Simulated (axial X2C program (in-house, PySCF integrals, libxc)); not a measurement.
**Spin–orbit effects along a row: molecules with H, MP2**

Computed with an in-house all-electron X2C program for linear molecules (integrals from PySCF), spin-free (one-electron X2C) or two-component (2c: spin–orbit coupling with atomic mean-field Coulomb and Gaunt terms, which also bring small scalar terms), in Dyall basis sets with cores contracted in-house; open shells are unrestricted.

Basis sets: At dyall-v3z, Au dyall-cv3z, Ba dyall-cv3z, Cs dyall-cv3z, H dyall-v3z, Hg dyall-cv3z, W dyall-v3z. Frozen shells (counts by l): CsH Cs 4s3p2d, H none, 10 electrons correlated; BaH Ba 4s3p2d, H none, 11 electrons correlated; WH W 4s3p2d, H none, 29 electrons correlated; AuH Au 5s4p2d1f, H none, 12 electrons correlated; HgH Hg 5s4p2d1f, H none, 13 electrons correlated; HAt At 5s4p2d1f, H none, 18 electrons correlated. Where the outer core of a metal is frozen, bonds come out longer and ionisation energies lower. Frozen cores can differ along the series, which adds to the trend.

```tsv
molecule	spin-free state	Re (Å)	ωe (cm⁻¹)	De (eV)	2c state	Re 2c (Å)	ωe 2c (cm⁻¹)	De 2c (eV)
CsH	M_S = 0, Λ = 0	2.487	910.2	1.55	Ω = 0	2.486	911.0	1.55
BaH	M_S = 1/2, Λ = 0	2.235	1177.0	1.81	Ω = 1/2	2.234	1178.0	1.81
WH	M_S = 5/2, Λ = 0	1.680	2022.8	n/a	Ω = 5/2	1.680	2019.7	n/a
AuH	M_S = 0, Λ = 0	1.503	2428.1	3.00	Ω = 0	1.502	2434.0	3.03
HgH	M_S = 1/2, Λ = 0	1.731	1365.4	0.11	Ω = 1/2	1.713	1442.1	0.14
HAt	M_S = 0, Λ = 0	1.679	2246.2	3.05	Ω = 0	1.704	2104.8	2.33
```

Each entry is the lowest single determinant of a limited PBE0 search at one distance. De goes to single-determinant-based atoms at the same level (for ions the charge split of lowest energy) and is withheld (n/a) where an atom does not fit its ground term or J level. Main or longest-lived isotopes. One determinant is a doubtful description, or other states lie close, for WH; these need not be ground states, and all values refer to the states named. With several unpaired electrons the Ω given is that of one determinant, not necessarily of the lowest component.

Timing: 12 timed runs behind this (inputs of 2 atoms) took 2.1 to 19 s of wall time each (median 4.2 s), on one thread of Arm Neoverse V1 or Arm Neoverse V2 (where recorded). Some hosts were shared, so the times are rough.
